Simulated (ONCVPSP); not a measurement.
How hard is this U (Z = 92) ONCV potential?

U (Z = 92), optimised norm-conserving Vanderbilt (ONCV), made with ONCVPSP 4.0.1 (PBEsol, scalar-relativistic). Core [Xe] 4f14 5d10, reference 5f2 6s2 6p6 6d2 7s2. Waves: 6s+7s: rc 2.75 bohr, ncon 4, nbas 8, qcut 5.4 1/bohr, 2 projectors; 6p: rc 2.05 bohr, ncon 5, nbas 9, qcut 4 1/bohr, 2 projectors, debl 0.5 Ha; 6d: rc 2.55 bohr, ncon 4, nbas 9, qcut 3.8 1/bohr, 1 projector; 5f: rc 1.40 bohr, ncon 4, nbas 9, qcut 13.7 1/bohr, 2 projectors, debl 1.5 Ha. Local part: polynomial inside 1.40 bohr (lpopt 3, dvloc0 1 Ha). Core correction: Teter function, fcfact 3.5, rcfact 1.6.

In the p channel the program set the typed energies aside and used -0.931, 0.250 Ha.

**Question.** For each optimised wave give the share of its norm inside rc, the residual kinetic energy above qcut (Ha) and the cutoffs (Ha) for errors of 10, 1, 0.1 and 0.01 mHa per electron.

**Answer.**

```csv
wave,norm inside rc,residual KE,10 mHa,1 mHa,0.1 mHa,0.01 mHa
6s,0.989,2.6e-08,5.0,8.1,10.0,11.4
7s,0.175,1.5e-07,4.2,8.2,10.4,12.1
6p,0.711,9.7e-03,7.9,48.0,60.8,67.7
p projector 2,0.115,5.1e-03,5.0,15.5,37.5,74.0
6d,0.416,2.0e-05,3.5,4.8,5.9,18.7
5f,0.588,1.5e-08,47.0,58.9,68.8,76.9
f projector 2,0.141,1.4e-08,44.5,57.4,68.2,77.0
```

The occupied waves need 59 Ha and 69 Ha for 1 and 0.1 mHa. Note: no bound ghost flagged; GHOST(+) flagged for s at 16.0 eV, p at 123.5 eV.

The ONCVPSP run behind this took 6.3 s of wall time on one thread (processor not recorded).
